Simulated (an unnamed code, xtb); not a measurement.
## Two isomers of C5H7FNO+

Structure X: `Cc1c(F)oc[n+]1C`, a singlet. Structure Y: `C[n+]1cocc1CF`, a singlet. Both are isolated ions in the gas phase, relaxed with B3LYP/def2-SVP; the shapes shown needn't be the lowest conformers.

X (Å):

| atom | x (Å) | y (Å) | z (Å) |
| --- | --- | --- | --- |
| C | -0.3706 | -1.5565 | 0.2779 |
| C | -0.0967 | -0.4835 | -0.7151 |
| C | -0.7815 | -0.0798 | -1.8202 |
| C | 0.9383 | 1.2048 | -1.7148 |
| C | 2.0794 | 0.3624 | 0.3227 |
| F | -1.8733 | -0.4838 | -2.3655 |
| N | 1.0148 | 0.3821 | -0.6882 |
| O | -0.1407 | 0.9521 | -2.4246 |
| H | -0.4932 | -1.1461 | 1.2928 |
| H | -1.3015 | -2.0728 | 0.0072 |
| H | 0.4382 | -2.3041 | 0.2985 |
| H | 1.6240 | 2.0010 | -2.0029 |
| H | 2.8065 | 1.1502 | 0.0910 |
| H | 2.5776 | -0.6164 | 0.3073 |
| H | 1.6425 | 0.5430 | 1.3142 |

Y (Å):

```yaml
atoms:
  - { symbol: C, position_ang: [-1.6750, -0.4518, -0.2727] }
  - { symbol: C, position_ang: [-0.4975, -0.4856, -2.4680] }
  - { symbol: C, position_ang: [1.5652, -0.7496, -1.8766] }
  - { symbol: C, position_ang: [0.8323, -0.7294, -0.7332] }
  - { symbol: C, position_ang: [1.2282, -0.8376, 0.7068] }
  - { symbol: F, position_ang: [0.7501, 0.2557, 1.3892] }
  - { symbol: N, position_ang: [-0.4983, -0.5561, -1.1517] }
  - { symbol: O, position_ang: [0.7178, -0.6048, -2.9384] }
  - { symbol: H, position_ang: [-2.5561, -0.2213, -0.8833] }
  - { symbol: H, position_ang: [-1.4949, 0.3427, 0.4613] }
  - { symbol: H, position_ang: [-1.8238, -1.4092, 0.2457] }
  - { symbol: H, position_ang: [-1.3474, -0.3432, -3.1361] }
  - { symbol: H, position_ang: [2.6257, -0.8520, -2.0935] }
  - { symbol: H, position_ang: [2.3260, -0.8793, 0.7807] }
  - { symbol: H, position_ang: [0.8112, -1.7531, 1.1616] }
```

Energies in hartree; the thermal terms are from GFN2-xTB frequencies at re-optimised GFN2-xTB minima (ideal gas, soft modes damped towards free rotors, one conformer each, 298.15 K, 1 atm) and include the zero-point energy:

```
                              X           Y
E, CCSD(T)/def2-SVP  −422.864892  −422.863692
    E, MP2/def2-SVP  −422.774353  −422.771925
  E, MP2/def2-TZVPP  −423.552157  −423.551158
  zero-point energy     0.115221     0.115559
       H(298 K) − E     0.124038     0.124017
       G(298 K) − E     0.083023     0.083371
```

Question: Correct the CCSD(T) difference for the basis set by the MP2 change, then work out ΔE, ΔE₀, ΔH and ΔG for X → Y in kJ/mol (1 Eh = 2625.50 kJ/mol) and the equilibrium ratio [Y]/[X].

Answer: 1. Differences Y − X: CCSD(T) +0.001200, MP2 in the small set +0.002428, MP2 in the large set +0.000999 Eh.
2. ΔE = +0.001200 + (+0.000999 − (+0.002428)) = −0.000229 Eh = −0.60 kJ/mol.
3. ΔE₀ = ΔE + ΔZPE = −0.000229 + (+0.000338) Eh = +0.29 kJ/mol.
4. ΔH = ΔE + (−0.000021) Eh = −0.66 kJ/mol.
5. ΔG = ΔE + (+0.000348) Eh = +0.31 kJ/mol, so ΔS = (ΔH − ΔG)/T = −3.2 J/(mol K).
6. kT = 0.9442 mEh, so K = [Y]/[X] = exp(−ΔG/kT) = exp(−0.13) ≈ 0.88.

The two are too close for this level to say which is favoured. An error of 4 kJ/mol in ΔG would change K by a factor of 5. Mirror images and further conformers aren't counted.

As drawn, both hold the same kinds of bond in the same numbers. Structure X has 2 methyl groups, Y 1.

Other levels gave ΔE = +2.9 (GFN2-xTB); +37.4 (HF/STO-3G, GFN2-xTB geometries); +17.6 (r2SCAN-D4/def2-SVP, GFN2-xTB geometries); +9.7 (B3LYP/def2-SVP); −8.7 (HF/def2-SVP); +6.4 (MP2/def2-SVP); +3.1 (CCSD(T)/def2-SVP) kJ/mol. The correlated steps freeze 8 core orbitals. Programs: unnamed code, xtb 6.7.1.

Wall times with 15 atoms in the input: unnamed code (10 runs), 0.2 to 41 s each. They ran on 4 threads of Arm Neoverse V1. Each time covers all that its run computed. The hosts were shared, so the times are rough. The unnamed code was a development build.
